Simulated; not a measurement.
`BB(C)Cl` + H₂Se → `CB(Cl)[SeH]` + BH₃ at 600 K and 1 bar (cleavage of the B–B bond).

Gas-phase electronic energies from the program, PBE0-D4/def2-TZVP geometries. CBS: MP2 limit from def2 TZ/QZ plus the TZ coupled-cluster correction, frozen cores. This one scheme is used for every species. For Se outer-core shells are correlated without core-valence functions, which leaves a few kJ/mol of doubt a bond. Scalar relativity is left out up to krypton. One conformer a species, not always the lowest.

| species | CCSD(T)/CBS energy (Eh) | H − E (kJ/mol) | S (J/(mol·K)) |
| --- | --- | --- | --- |
| `BB(C)Cl` | -550.43734 | 213.9 | 402.6 |
| H₂Se | -2401.89790 | 57.0 | 244.8 |
| `CB(Cl)[SeH]` | -2925.81492 | 182.7 | 407.6 |
| BH₃ | -26.55200 | 91.5 | 217.3 |

H − E and S are ideal-gas, rigid-rotor, harmonic terms from PBE0-D4/def2-TZVP, for one conformer and one mirror image of each species. 1 Eh = 2625.50 kJ/mol, R = 8.31446 J/(mol·K).

Task: By hand: ΔE, ΔH, ΔS and ΔG.

Result: ΔE = (-2925.81492) + (-26.55200) − (-550.43734) − (-2401.89790) = -0.03168 Eh = -83.2 kJ/mol. Δ(H − E) = 182.7 + 91.5 − 213.9 − 57.0 = 3.3, so ΔH = -79.9 kJ/mol. ΔS = 407.6 + 217.3 − 402.6 − 244.8 = -22.5 J/(mol·K). ΔG = -79.9 − 600 × (-22.5)/1000 = -66.4 kJ/mol.

Task: By hand: the equilibrium constant, and the temperature at which ΔG would vanish if ΔH and ΔS stayed fixed.

Result: log₁₀ K = −ΔG/(RT ln 10) = 5.8. ΔG = 0 at ΔH/ΔS = 3551 K, far beyond where these terms or the molecules hold.

ΔH outweighs TΔS. A doubt of 5 kJ/mol in ΔE shifts log₁₀ K by 0.4 here. Other conformers and mirror images would add mixing entropy, several J/(mol·K) or more a flexible species. These are equilibria of isolated gas molecules and say nothing of rates. Largest T1 diagnostic: 0.011 (customary marks: 0.02 for closed shells, 0.045 for open ones).

Wall-clock times of runs on species here (3 to 9 atoms): PBE0-D4/def2-TZVP relaxation (4 runs), 2 to 60 s each; PBE0-D4/def2-TZVP vibrational analysis (4 runs), 3.5 s to 2.2 min each. They ran on 2 to 4 threads of AMD EPYC 7R13 or Arm Neoverse V1 (where recorded). Some hosts were shared with other jobs. The program was a development build.
